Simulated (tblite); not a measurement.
Parent: `[N:1]#[C:2][C@H:3]1[CH2:4][CH2:5][SiH2:6]/[C:7]1=[CH:8]/[F:9]` with C2–C3–C4–C5 73°, C3–C4–C5–Si6 40°, C4–C5–Si6–C7 -21°, C5–Si6–C7–C8 177°, C6H8FNSi.

Computed geometry: GFN2-xTB, gas phase. One conformer each, not checked by frequencies here.

```
coordinate of the parent    value
                   N1≡C2  1.143 Å
                   C2–C3  1.445 Å
                   C3–C4  1.537 Å
                   C4–C5  1.531 Å
                  C5–Si6  1.907 Å
                  Si6–C7  1.888 Å
                   C7=C8  1.319 Å
                   C8–F9  1.349 Å
                   C3–C7  1.513 Å
                N1–C2–C3   178.6°
                C2–C3–C4   110.0°
                C2–C3–C7   107.6°
                C4–C3–C7   107.9°
                C3–C4–C5   108.5°
               C4–C5–Si6   105.1°
               C5–Si6–C7    91.5°
               Si6–C7–C8   127.6°
               C3–C7–Si6   109.4°
                C3–C7–C8   123.0°
                C7–C8–F9   123.0°
```

Q: How does the shared frame change in `[CH3:1][C@@H:2]1[CH2:3][C@H:4]([C:5]#[N:6])/[C:7](=[CH:8]/[F:9])[SiH2:10]1` with C1–C2–C3–C4 -167°, C2–C3–C4–C5 169°, C3–C4–C7–C8 152°, C4–C7–Si10–C2 2°, C7H10FNSi? Atoms pair as N1 = N6, C2 = C5, C3 = C4, C4 = C3, C5 = C2, Si6 = Si10, C7 = C7, C8 = C8, F9 = F9 (parent first).

A: 
```tsv
parent	relative	value in the relative	change
N1≡C2	N6≡C5	1.144 Å	+0.001
C2–C3	C5–C4	1.441 Å	-0.004
C3–C4	C4–C3	1.539 Å	+0.002
C4–C5	C3–C2	1.533 Å	+0.002
C5–Si6	C2–Si10	1.916 Å	+0.009
Si6–C7	Si10–C7	1.891 Å	+0.003
C7=C8	C7=C8	1.320 Å	+0.001
C8–F9	C8–F9	1.346 Å	-0.003
C3–C7	C4–C7	1.512 Å	-0.001
N1–C2–C3	N6–C5–C4	178.8°	+0.2
C2–C3–C4	C5–C4–C3	111.1°	+1.1
C2–C3–C7	C5–C4–C7	112.3°	+4.7
C4–C3–C7	C3–C4–C7	107.6°	-0.3
C3–C4–C5	C4–C3–C2	108.7°	+0.2
C4–C5–Si6	C3–C2–Si10	104.2°	-0.9
C5–Si6–C7	C2–Si10–C7	91.4°	-0.1
Si6–C7–C8	Si10–C7–C8	127.4°	-0.2
C3–C7–Si6	C4–C7–Si10	109.6°	+0.2
C3–C7–C8	C4–C7–C8	123.0°	0.0
C7–C8–F9	C7–C8–F9	120.8°	-2.2
```

Of the parent's bonds, C5–Si6 changes most (+0.009 Å). Bonds of the relative outside the shared frame: C1–C2 1.523 Å. Point group C1 → C1.

Q: How does the shared frame change in `[N:1]#[C:2][C@@H:3]1[CH2:4][CH2:5][SiH2:6]/[C:7]1=[CH:8]\[SiH2:9][F:10]` with C7–C8–Si9–F10 5°, C2–C3–C4–C5 -73°, C3–C4–C5–Si6 -41°, C4–C5–Si6–C7 23°, C5–Si6–C7–C8 179°, C6H10FNSi2? Atoms pair as N1 = N1, C2 = C2, C3 = C3, C4 = C4, C5 = C5, Si6 = Si6, C7 = C7, C8 = C8 (parent first).

A: 
```tsv
parent	relative	value in the relative	change
N1≡C2	N1≡C2	1.144 Å	+0.001
C2–C3	C2–C3	1.443 Å	-0.002
C3–C4	C3–C4	1.536 Å	-0.001
C4–C5	C4–C5	1.528 Å	-0.003
C5–Si6	C5–Si6	1.908 Å	+0.001
Si6–C7	Si6–C7	1.896 Å	+0.008
C7=C8	C7=C8	1.332 Å	+0.013
C3–C7	C3–C7	1.519 Å	+0.006
N1–C2–C3	N1–C2–C3	178.7°	+0.1
C2–C3–C4	C2–C3–C4	110.3°	+0.3
C2–C3–C7	C2–C3–C7	106.8°	-0.8
C4–C3–C7	C4–C3–C7	109.0°	+1.1
C3–C4–C5	C3–C4–C5	108.3°	-0.2
C4–C5–Si6	C4–C5–Si6	104.7°	-0.4
C5–Si6–C7	C5–Si6–C7	91.9°	+0.4
Si6–C7–C8	Si6–C7–C8	129.8°	+2.2
C3–C7–Si6	C3–C7–Si6	108.4°	-1.0
C3–C7–C8	C3–C7–C8	121.7°	-1.3
```

Of the parent's bonds, C7–C8 changes most (+0.013 Å). Bonds of the relative outside the shared frame: C8–Si9 1.872, Si9–F10 1.614 Å. Point group C1 → C1.

Q: How does the shared frame change in `[N:1]#[C:2][C@@H:3]1[CH2:4][CH2:5][SiH2:6][C@H:7]1[CH2:8][F:9]` with Si6–C7–C8–F9 51°, C2–C3–C4–C5 -173°, C3–C4–C5–Si6 38°, C4–C5–Si6–C7 -14°, C5–Si6–C7–C8 -135°, C6H10FNSi? Atoms pair as N1 = N1, C2 = C2, C3 = C3, C4 = C4, C5 = C5, Si6 = Si6, C7 = C7, C8 = C8, F9 = F9 (parent first).

A: 
| parent | relative | value in the relative | change |
| --- | --- | --- | --- |
| N1≡C2 | N1≡C2 | 1.144 Å | +0.001 |
| C2–C3 | C2–C3 | 1.440 Å | -0.005 |
| C3–C4 | C3–C4 | 1.535 Å | -0.002 |
| C4–C5 | C4–C5 | 1.530 Å | -0.001 |
| C5–Si6 | C5–Si6 | 1.907 Å | 0.000 |
| Si6–C7 | Si6–C7 | 1.922 Å | +0.034 |
| C7=C8 | C7–C8 | 1.517 Å | +0.198 |
| C8–F9 | C8–F9 | 1.378 Å | +0.029 |
| C3–C7 | C3–C7 | 1.543 Å | +0.030 |
| N1–C2–C3 | N1–C2–C3 | 177.8° | -0.8 |
| C2–C3–C4 | C2–C3–C4 | 111.7° | +1.7 |
| C2–C3–C7 | C2–C3–C7 | 110.4° | +2.8 |
| C4–C3–C7 | C4–C3–C7 | 108.4° | +0.5 |
| C3–C4–C5 | C3–C4–C5 | 107.6° | -0.9 |
| C4–C5–Si6 | C4–C5–Si6 | 105.1° | 0.0 |
| C5–Si6–C7 | C5–Si6–C7 | 93.5° | +2.0 |
| Si6–C7–C8 | Si6–C7–C8 | 115.0° | -12.6 |
| C3–C7–Si6 | C3–C7–Si6 | 103.9° | -5.5 |
| C3–C7–C8 | C3–C7–C8 | 111.3° | -11.7 |
| C7–C8–F9 | C7–C8–F9 | 110.3° | -12.7 |

Of the parent's bonds, C7–C8 changes most (+0.198 Å). Point group C1 → C1.

Q: How does the shared frame change in `[N:1]#[C:2][C:3]1=[CH:4][CH2:5][SiH2:6]/[C:7]1=[CH:8]\[F:9]`, C6H6FNSi? Atoms pair as N1 = N1, C2 = C2, C3 = C3, C4 = C4, C5 = C5, Si6 = Si6, C7 = C7, C8 = C8, F9 = F9 (parent first).

A: 
```
   parent   relative  value in the relative  change
    N1≡C2      N1≡C2                1.147 Å  +0.004
    C2–C3      C2–C3                1.411 Å  -0.034
    C3–C4      C3=C4                1.344 Å  -0.193
    C4–C5      C4–C5                1.490 Å  -0.041
   C5–Si6     C5–Si6                1.917 Å  +0.010
   Si6–C7     Si6–C7                1.893 Å  +0.005
    C7=C8      C7=C8                1.327 Å  +0.008
    C8–F9      C8–F9                1.345 Å  -0.004
    C3–C7      C3–C7                1.462 Å  -0.051
 N1–C2–C3   N1–C2–C3                 179.6°    +1.0
 C2–C3–C4   C2–C3–C4                 122.6°   +12.6
 C2–C3–C7   C2–C3–C7                 120.6°   +13.0
 C4–C3–C7   C4–C3–C7                 116.7°    +8.8
 C3–C4–C5   C3–C4–C5                 118.6°   +10.1
C4–C5–Si6  C4–C5–Si6                 105.6°    +0.5
C5–Si6–C7  C5–Si6–C7                  90.9°    -0.6
Si6–C7–C8  Si6–C7–C8                 128.8°    +1.2
C3–C7–Si6  C3–C7–Si6                 108.2°    -1.2
 C3–C7–C8   C3–C7–C8                 123.0°     0.0
 C7–C8–F9   C7–C8–F9                 120.9°    -2.1
```

Of the parent's bonds, C3–C4 changes most (-0.193 Å). Point group C1 → Cs.

Q: How does the shared frame change in `[N:1]#[C:2][C@H:3]1[CH2:4][CH2:5][SiH2:6]/[C:7]1=[CH:8]/[Cl:9]` with C2–C3–C4–C5 74°, C3–C4–C5–Si6 41°, C4–C5–Si6–C7 -22°, C5–Si6–C7–C8 180°, C6H8ClNSi? Atoms pair as N1 = N1, C2 = C2, C3 = C3, C4 = C4, C5 = C5, Si6 = Si6, C7 = C7, C8 = C8 (parent first).

A: 
```tsv
parent	relative	value in the relative	change
N1≡C2	N1≡C2	1.143 Å	0.000
C2–C3	C2–C3	1.444 Å	-0.001
C3–C4	C3–C4	1.537 Å	0.000
C4–C5	C4–C5	1.530 Å	-0.001
C5–Si6	C5–Si6	1.906 Å	-0.001
Si6–C7	Si6–C7	1.892 Å	+0.004
C7=C8	C7=C8	1.322 Å	+0.003
C3–C7	C3–C7	1.512 Å	-0.001
N1–C2–C3	N1–C2–C3	178.7°	+0.1
C2–C3–C4	C2–C3–C4	110.1°	+0.1
C2–C3–C7	C2–C3–C7	107.6°	0.0
C4–C3–C7	C4–C3–C7	108.4°	+0.5
C3–C4–C5	C3–C4–C5	108.6°	+0.1
C4–C5–Si6	C4–C5–Si6	104.8°	-0.3
C5–Si6–C7	C5–Si6–C7	91.6°	+0.1
Si6–C7–C8	Si6–C7–C8	127.3°	-0.3
C3–C7–Si6	C3–C7–Si6	109.2°	-0.2
C3–C7–C8	C3–C7–C8	123.5°	+0.5
```

Of the parent's bonds, Si6–C7 and C7–C8 change most and about equally (+0.003 to +0.004 Å). Bonds of the relative outside the shared frame: C8–Cl9 1.731 Å. Point group C1 → C1.

Time and hardware: 6 timed runs behind this (GFN2-xTB geometry optimisation; inputs of 15 to 20 atoms) took 0.23 to 2.8 s of wall time each (median 0.85 s), on one thread of various Arm Neoverse processors. The hosts were shared with other jobs.
